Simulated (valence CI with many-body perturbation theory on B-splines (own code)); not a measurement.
# E1 line list for Mc¹⁰⁹⁺

Calculated by valence CI with perturbative core correlation (CI+MBPT): four valence electrons over a frozen Dirac-Fock core [He], a basis of 11 s, 11 p, 9 d, 7 f, 5 g, 2 h, 1 i functions for each j, with the one-electron correlation potential Σ1 (screened to all orders), the two-electron term Σ2, the three-electron term Σ3, Breit, model QED; selected single and double excitations, second order for the rest (own B-spline code, finite nucleus).

The last digits are not significant, and no measured levels were compared; by estimate large intervals hold to a few tenths of a per cent, small ones and those within an open d or f shell to about a per cent. Among the levels kept, up to 310 cm⁻¹ of a level comes from second order outside the variational space, and about a tenth of that is noise between levels of different J, which matters for small intervals. The start configuration was taken from a lighter ion of the sequence.

Lines 201 to 250 of 284 in falling wavelength, among levels below 48194 eV, chosen from the strongest by gf and those to the six lowest levels. Wavelengths and rates use the calculated energies. Electric multipoles are in the length gauge, E1 and E2 with the static RPA response of the core. Weak lines are less certain than strong ones. Lines between different terms over intervals too small for the method are left out, as are lines whose strength nearly cancels. The highest levels of a list are the least certain.

Levels are named by their leading jj configuration (3d3/2^4 stands for four electrons in 3d with j = 3/2), which in mixed levels can hold well under half, so a name can repeat and another be missing. Letters in brackets count levels of one name in rising energy.

| λ vac (nm) | Upper | Lower | A (s⁻¹) | S (a.u.) with core polarisation | S without |
| --- | --- | --- | --- | --- | --- |
| 0.04964 | (2s 2p1/2^2 3d5/2) J=2 | (2s 2p1/2^2 2p3/2) J=2 | 8.85e+14 | 2.67e-04 | 2.67e-04 |
| 0.04963 | (2s^2 2p1/2 3d5/2) J=3 | (2s^2 2p1/2 2p3/2) J=2 | 9.43e+15 | 3.98e-03 | 3.98e-03 |
| 0.04963 | (2s^2 2p1/2 3d5/2) J=2 | (2s^2 2p1/2 2p3/2) J=2 | 9.60e+14 | 2.89e-04 | 2.90e-04 |
| 0.04961 | (2s^2 2p1/2 3d5/2) J=2 | (2s^2 2p1/2 2p3/2) J=1 | 8.54e+15 | 2.57e-03 | 2.57e-03 |
| 0.04615 | (2p1/2 2p3/2^3) J=1 | (2s 2p1/2^2 2p3/2) J=1 | 1.23e+12 | 1.78e-07 | 1.79e-07 |
| 0.04610 | (2s 2p1/2 2p3/2^2) J=1 [a] | (2s^2 2p1/2^2) J=0 | 5.63e+11 | 8.16e-08 | 8.17e-08 |
| 0.04568 | (2s 2p3/2^3) J=1 | (2s^2 2p1/2 2p3/2) J=1 | 1.22e+12 | 1.72e-07 | 1.72e-07 |
| 0.04017 | (2s 2p1/2^2 4s) J=1 | (2s 2p1/2^2 2p3/2) J=1 | 1.36e+14 | 1.30e-05 | 1.30e-05 |
| 0.04013 | (2s 2p1/2^2 4s) J=0 | (2s 2p1/2^2 2p3/2) J=1 | 8.27e+14 | 2.64e-05 | 2.64e-05 |
| 0.03994 | (2s 2p1/2^2 4s) J=1 | (2s 2p1/2^2 2p3/2) J=2 | 7.27e+14 | 6.85e-05 | 6.85e-05 |
| 0.03991 | (2s^2 2p1/2 4s) J=1 | (2s^2 2p1/2 2p3/2) J=2 | 7.23e+14 | 6.80e-05 | 6.80e-05 |
| 0.03990 | (2s^2 2p1/2 4s) J=0 | (2s^2 2p1/2 2p3/2) J=1 | 8.63e+14 | 2.71e-05 | 2.70e-05 |
| 0.03990 | (2s^2 2p1/2 4s) J=1 | (2s^2 2p1/2 2p3/2) J=1 | 1.45e+14 | 1.36e-05 | 1.36e-05 |
| 0.03822 | (2s^2 2p1/2 4f5/2) J=2 | (2s 2p1/2^2 2p3/2) J=1 | 1.24e+12 | 1.71e-07 | 1.72e-07 |
| 0.03807 | (2s 2p1/2^2 4d3/2) J=2 | (2s 2p1/2^2 2p3/2) J=1 | 3.49e+13 | 4.75e-06 | 4.75e-06 |
| 0.03807 | (2s 2p1/2^2 4d3/2) J=1 | (2s 2p1/2^2 2p3/2) J=1 | 3.78e+14 | 3.09e-05 | 3.09e-05 |
| 0.03787 | (2s 2p1/2^2 4d3/2) J=2 | (2s 2p1/2^2 2p3/2) J=2 | 4.55e+14 | 6.09e-05 | 6.10e-05 |
| 0.03787 | (2s 2p1/2^2 4d3/2) J=1 | (2s 2p1/2^2 2p3/2) J=2 | 8.25e+13 | 6.63e-06 | 6.63e-06 |
| 0.03784 | (2s^2 2p1/2 4d3/2) J=2 | (2s^2 2p1/2 2p3/2) J=2 | 4.42e+14 | 5.91e-05 | 5.91e-05 |
| 0.03783 | (2s^2 2p1/2 4d3/2) J=2 | (2s^2 2p1/2 2p3/2) J=1 | 4.82e+13 | 6.44e-06 | 6.44e-06 |
| 0.03783 | (2s^2 2p1/2 4d3/2) J=1 | (2s^2 2p1/2 2p3/2) J=2 | 8.15e+13 | 6.53e-06 | 6.54e-06 |
| 0.03782 | (2s^2 2p1/2 4d3/2) J=1 | (2s^2 2p1/2 2p3/2) J=1 | 4.12e+14 | 3.30e-05 | 3.30e-05 |
| 0.03774 | (2s^2 2p3/2 3p1/2) J=2 | (2s 2p1/2^2 2p3/2) J=1 | 1.86e+13 | 2.47e-06 | 2.47e-06 |
| 0.03774 | (2s^2 2p3/2 3p1/2) J=1 | (2s 2p1/2^2 2p3/2) J=1 | 1.03e+13 | 8.19e-07 | 8.19e-07 |
| 0.03769 | (2s 2p1/2^2 4d5/2) J=2 | (2s 2p1/2^2 2p3/2) J=1 | 2.81e+15 | 3.71e-04 | 3.71e-04 |
| 0.03762 | (2s 2p1/2 2p3/2 3s) J=2 [a] | (2s 2p1/2^2 2p3/2) J=1 | 3.32e+12 | 4.36e-07 | 4.36e-07 |
| 0.03754 | (2s 2p1/2 2p3/2 3s) J=1 [a] | (2s 2p1/2^2 2p3/2) J=1 | 1.83e+12 | 1.43e-07 | 1.43e-07 |
| 0.03754 | (2s^2 2p3/2 3p1/2) J=2 | (2s 2p1/2^2 2p3/2) J=2 | 8.70e+12 | 1.14e-06 | 1.14e-06 |
| 0.03754 | (2s^2 2p3/2 3p1/2) J=1 | (2s 2p1/2^2 2p3/2) J=2 | 2.31e+13 | 1.81e-06 | 1.81e-06 |
| 0.03751 | (2s 2p1/2 2p3/2 3s) J=2 [b] | (2s 2p1/2^2 2p3/2) J=1 | 5.25e+13 | 6.84e-06 | 6.83e-06 |
| 0.03750 | (2s 2p1/2^2 4d5/2) J=3 | (2s 2p1/2^2 2p3/2) J=2 | 3.21e+15 | 5.84e-04 | 5.84e-04 |
| 0.03749 | (2s 2p1/2^2 4d5/2) J=2 | (2s 2p1/2^2 2p3/2) J=2 | 2.98e+14 | 3.88e-05 | 3.88e-05 |
| 0.03746 | (2s^2 2p1/2 4d5/2) J=2 | (2s^2 2p1/2 2p3/2) J=2 | 3.34e+14 | 4.34e-05 | 4.34e-05 |
| 0.03746 | (2s^2 2p1/2 4d5/2) J=3 | (2s^2 2p1/2 2p3/2) J=2 | 3.10e+15 | 5.62e-04 | 5.63e-04 |
| 0.03746 | (2s^2 2p1/2 4d5/2) J=2 | (2s^2 2p1/2 2p3/2) J=1 | 2.85e+15 | 3.69e-04 | 3.69e-04 |
| 0.03742 | (2s 2p1/2 2p3/2 3s) J=2 [a] | (2s 2p1/2^2 2p3/2) J=2 | 2.17e+14 | 2.81e-05 | 2.81e-05 |
| 0.03741 | (2s^2 2p1/2 3s) J=1 | (2s^2 2p1/2^2) J=0 | 3.49e+14 | 2.71e-05 | 2.70e-05 |
| 0.03739 | (2s 2p1/2 2p3/2 3s) J=3 | (2s 2p1/2^2 2p3/2) J=2 | 3.19e+14 | 5.77e-05 | 5.75e-05 |
| 0.03738 | (2s 2p1/2 2p3/2 3s) J=1 [b] | (2s 2p1/2^2 2p3/2) J=1 | 3.27e+14 | 2.53e-05 | 2.52e-05 |
| 0.03738 | (2s 2p1/2 2p3/2 3s) J=0 | (2s 2p1/2^2 2p3/2) J=1 | 4.21e+14 | 1.08e-05 | 1.08e-05 |
| 0.03735 | (2s 2p1/2 2p3/2 3s) J=2 [c] | (2s 2p1/2^2 2p3/2) J=1 | 2.97e+14 | 3.82e-05 | 3.81e-05 |
| 0.03735 | (2s 2p1/2 2p3/2 3s) J=1 [a] | (2s 2p1/2^2 2p3/2) J=2 | 4.00e+14 | 3.08e-05 | 3.08e-05 |
| 0.03734 | (2s 2p1/2 2p3/2 3s) J=1 [c] | (2s 2p1/2^2 2p3/2) J=1 | 9.24e+13 | 7.13e-06 | 7.11e-06 |
| 0.03734 | (2s 2p1/2^2 4p3/2) J=1 | (2s^2 2p1/2 2p3/2) J=2 | 1.51e+12 | 1.17e-07 | 1.16e-07 |
| 0.03734 | (2s 2p1/2^2 4p3/2) J=2 | (2s^2 2p1/2 2p3/2) J=1 | 3.89e+12 | 5.00e-07 | 5.01e-07 |
| 0.03733 | (2s 2p1/2^2 4p3/2) J=1 | (2s^2 2p1/2 2p3/2) J=1 | 6.44e+11 | 4.97e-08 | 4.96e-08 |
| 0.03732 | (2s 2p1/2 2p3/2 3s) J=2 [b] | (2s 2p1/2^2 2p3/2) J=2 | 1.94e+14 | 2.49e-05 | 2.48e-05 |
| 0.03717 | (2s^2 2p3/2 3s) J=2 | (2s^2 2p1/2 2p3/2) J=2 | 2.13e+14 | 2.71e-05 | 2.70e-05 |
| 0.03716 | (2s^2 2p3/2 3s) J=2 | (2s^2 2p1/2 2p3/2) J=1 | 1.92e+14 | 2.43e-05 | 2.43e-05 |
| 0.03715 | (2s 2p1/2 2p3/2 3s) J=2 [c] | (2s 2p1/2^2 2p3/2) J=2 | 2.63e+12 | 3.33e-07 | 3.31e-07 |

Cost: the calculation behind this took 5.7 min on one thread of Intel Xeon Platinum 8375C (Ice Lake). The host was shared with other jobs, which can slow a run.
